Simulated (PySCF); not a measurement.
Property card for (Et2Ga-mu-PH2)2, C8H24Ga2P2

Compound: (Et2Ga-mu-PH2)2, C8H24Ga2P2.
Geometry (PBE0-D3(BJ)/def2-SVP, Å), atoms numbered from 1 in this order:
```
atom  x, y, z in Å
Ga1    0.7188   -1.1431   -1.5431
C2     0.0492   -2.9461   -2.0365
C3     1.0393   -4.0617   -1.7167
C4     2.3074   -0.2080   -2.2814
C5     2.6085    1.1417   -1.6402
P6    -1.1223    0.4783   -1.3667
Ga7   -0.9291    0.8294    1.0575
C8     0.0137    2.5453    1.3979
C9     0.5967    2.6352    2.8045
C10   -2.5709    0.1813    1.9683
C11   -3.7898    1.0606    1.7085
P12    0.7658   -0.9400    0.9141
H13   -0.9097   -3.1205   -1.5198
H14   -0.1874   -2.9345   -3.1147
H15    1.9923   -3.9303   -2.2549
H16    0.6520   -5.0585   -1.9885
H17    1.2837   -4.0942   -0.6418
H18    2.1467   -0.0918   -3.3674
H19    3.1720   -0.8865   -2.1775
H20    3.4936    1.6315   -2.0803
H21    2.8011    1.0485   -0.5584
H22    1.7671    1.8460   -1.7519
H23   -1.0191    1.6357   -2.1790
H24   -2.3788   -0.0106   -1.8059
H25    0.8066    2.6708    0.6418
H26   -0.7045    3.3651    1.2224
H27    1.3174    1.8237    3.0004
H28   -0.1852    2.5578    3.5778
H29    1.1289    3.5858    2.9798
H30   -2.3549    0.1259    3.0495
H31   -2.7661   -0.8558    1.6470
H32   -3.6321    2.0931    2.0609
H33   -4.0241    1.1248    0.6327
H34   -4.6962    0.6839    2.2126
H35    0.4501   -2.1379    1.6043
H36    2.0181   -0.6452    1.5102
```

PBE0-D3(BJ)/def2-SVP geometry optimisation, gas phase (PySCF):

| Quantity | Value |
| --- | --- |
| Point group | C1 |
| Rotational constants A, B, C | 0.642, 0.283, 0.248 GHz |

wB97X-D/def2-SVPD ground state and vertical TDDFT (core frozen in the response) (PySCF):

| Item | Value |
| --- | --- |
| Dipole moment | 0.28 D |
| HOMO energy | -8.27 eV |
| LUMO energy | 1.18 eV |
| HOMO–LUMO gap | 9.45 eV |
| Lowest singlet excitation | 5.17 eV (240 nm, f = 0.003) |
| Strongest line among the 15 lowest singlet transitions | S13 at 6.82 eV (182 nm, f = 0.185) |
| Lowest triplet excitation (Tamm–Dancoff) | 4.85 eV |
| Static isotropic polarisability | 213.0 au |
| Electronic spatial extent ⟨r²⟩ about the centre of nuclear charge | 4955 bohr² |

PBE0/pcSseg-1 (pcSseg-2 on Ga) ground state and GIAO shieldings, non-relativistic (PySCF):

| Property | Result |
| --- | --- |
| Lowest Hirshfeld atomic charge | -0.19 e on C2/C4/C8/C10 |
| Highest Hirshfeld atomic charge | +0.31 e on Ga1/Ga7 |
| 13C chemical shifts (computed TMS as zero) by class | 12.2 (C3/C5/C9/C11), 5.9 (C2/C4/C8/C10) ppm |
| 1H chemical shifts (computed TMS as zero) by class | 2.58 (H23/H24/H35/H36), 1.15 (H15/H16/H17/H20/H21/H22/H27/H28/H29/H32/H33/H34), 0.57 (H13/H14/H18/H19/H25/H26/H30/H31) ppm |
| Isotropic shieldings of nuclei other than C and H, by class | 537 (P6/P12), 1419 (Ga1/Ga7) ppm |
| Mayer bond orders between heavy atoms | Ga1–C2 1.03, Ga1–C4 1.03, Ga1–P6 0.69, Ga1–P12 0.68, C2–C3 1.04, C4–C5 1.05, P6–Ga7 0.68, Ga7–C8 1.03, Ga7–C10 1.04, Ga7–P12 0.68, C8–C9 1.04, C10–C11 1.04 |

Monoisotopic mass (most abundant isotopes): 319.9865 u.

S1 lies 4.28 eV below the HOMO–LUMO gap; its leading configuration is HOMO→LUMO, weight 0.80. With B = h/(8π²I), that is 505.379 GHz u Å² over I, the principal moments of inertia are 787.6, 1788.4 and 2033.8 u Å² (most abundant isotopes); the inertial defect Ic − Ia − Ib is -542.2 u Å² (zero for a rigid planar frame, negative otherwise). The dipole matches unit charges of opposite sign 0.06 Å apart (1 e·Å = 4.8032 D). No computed singlet falls in the visible range (750 to 380 nm, 1.65 to 3.26 eV); S1 lies 1.91 eV above its blue end. The principal polarisabilities are 191.8, 204.2 and 243.0 au; their mean is the isotropic value.

One conformer (not necessarily the lowest) at the PBE0-D3(BJ)/def2-SVP geometry, without solvent or vibrations. The calculation is non-relativistic and has no spin–orbit coupling, an omission that weighs most on gallium. Atoms bound to Ga lack the heavy atom's spin–orbit term in their shielding, so their NMR values are less reliable. NMR classes are plain means over equivalent atoms (diastereotopic ones count apart unless rotation or inversion swaps them), as if these changed places fast; in this geometry the members of some classes differ.

Wall times with 36 atoms in the input: PBE0/pcSseg-1 Ga:pcSseg-2 NMR shielding, 2.7 min; TDDFT wB97X-D/def2-SVPD, 5.6 min; PBE0-D3(BJ)/def2-SVP geometry optimisation, 23 min. They ran on 2 threads of Intel Xeon 6975P-C. Each time covers all that its run computed. The hosts were shared with other jobs.
